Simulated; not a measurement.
Isolated molecules relaxed with PBE0-D4/def2-TZVP; ΔE leaves out vibrations. CBS: MP2 limit from def2 TZ/QZ plus the TZ coupled-cluster correction, frozen cores. DFT in def2-TZVPP. B3LYP here is the variant with VWN-RPA as its local correlation; programs differ in this. For Sc outer-core shells are correlated without core-valence functions, which leaves a few kJ/mol of doubt a bond. Scalar relativity is left out up to krypton. One conformer a species, not always the lowest.

Reaction (ligand exchange at the Si–C bond): `[SiH3][CH2][ZnH]` + `[OH][Sc]([F])[O][SiH3]` → `[F][Sc]([O][SiH3])[O][SiH3]` + `[CH3][ZnH]`

```csv
level,ΔE (kJ/mol)
PBE0,-92.7
B3LYP,-105.6
BHLYP,-110.5
MP2/def2-TZVPP,-100.4
```

(1) What does CCSD(T)/CBS give? (Best estimate.)

Largest T1 diagnostic among the species: 0.016.

Results:

(1) The program gave: -101.3 kJ/mol. The listed levels differ from it by 8.6, -4.3, -9.2, 0.9 kJ/mol.

From BLYP to BHLYP (50 % exact exchange), in def2-TZVPP and without D4, ΔE moves by −6.3 kJ/mol. Leaving LDA and LC-ωPBE aside and taking each functional with its dispersion term where it has one, the values, not all of them listed here, spread over 21.2 kJ/mol, from BHLYP-D4 to revPBE-D4. LDA lies +4.6 kJ/mol from PBE without D4. In def2-TZVPP, CCSD(T) changes the Hartree–Fock value by +19.4 kJ/mol (the triples alone add +2.5 kJ/mol) and MP2 by +19.4 kJ/mol.

CCSD(T)/CBS has its own doubt, a few kJ/mol and more with outer-core shells, so smaller differences from it don't rank the levels.

Wall times of runs on species here (6 to 12 atoms): revPBE-D4/def2-TZVPP single point (4 runs), 0.75 to 5.5 s each on 2 to 4 threads; CCSD(T)/def2-TZVPP single point (2 runs), 7 s to 4.4 min each on 2 to 4 threads, plus one NVIDIA H100 GPU for one of the runs. They ran on various Arm Neoverse and Intel Xeon processors (where recorded). Some hosts and some GPUs were shared, and the program was a development build.
